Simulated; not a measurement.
Consider the cleavage of the B–Si bond: `B[Si](B)(C)[SiH3]` + `CN[SiH2][SiH3]` → `BN(C)[SiH2][SiH3]` + `B[SiH](C)[SiH3]`.

Computed with an electronic-structure code on PBE0-D4/def2-TZVP structures; ΔE is electronic, products minus reactants. CCSD(T)/CBS adds triple-zeta CCSD(T) − MP2 to the extrapolated MP2 energy (def2 sets, frozen cores). DFT in def2-TZVPP. B3LYP here is the variant with VWN-RPA as its local correlation; programs differ in this. Each species was taken in one conformer, which may not be the lowest. Close contacts that the SMILES don't draw, and that count in the energies: H···B 1.31 Å in `B[Si](B)(C)[SiH3]`.

Is it downhill or uphill in electronic energy at CCSD(T)/CBS, and by how much? (An estimate is asked.)

The calculation gave: Downhill: ΔE = -1.39 eV.

What do these levels give: CAM-B3LYP-D4, PBE0, B3LYP, CAM-B3LYP, RPA@PBE/def2-TZVPP, SCS-MP2/def2-TZVPP? (Best estimate.)

Computed: CAM-B3LYP-D4 -1.60, PBE0 -1.04, B3LYP -1.54, CAM-B3LYP -1.62, RPA@PBE/def2-TZVPP -1.53, SCS-MP2/def2-TZVPP -1.58 eV.

Largest T1 diagnostic among the species: 0.013.

From r2SCAN to r2SCAN0 (25 % exact exchange), in def2-TZVPP and without D4, ΔE moves by −0.12 eV. Leaving LDA and LC-ωPBE aside and taking each functional with its dispersion term where it has one, the values, not all of them listed here, spread over 0.99 eV, from BHLYP-D4 to PBE-D4. LDA lies +0.34 eV from PBE without D4.

Wall-clock times of runs on species here (13 to 15 atoms): LC-wPBE/def2-TZVPP single point (3 runs), 2.6 to 4 s each; CAM-B3LYP-D4/def2-TZVPP single point (4 runs), 2 to 5.5 s each; B3LYP-D4/def2-TZVPP single point (4 runs), 2.7 to 8 s each; CCSD(T)/def2-TZVPP single point (4 runs), 36 s to 18 min each. They ran on 4 threads of Arm Neoverse V1 (where recorded). Some hosts were shared, so the times are rough. The program was a development build.
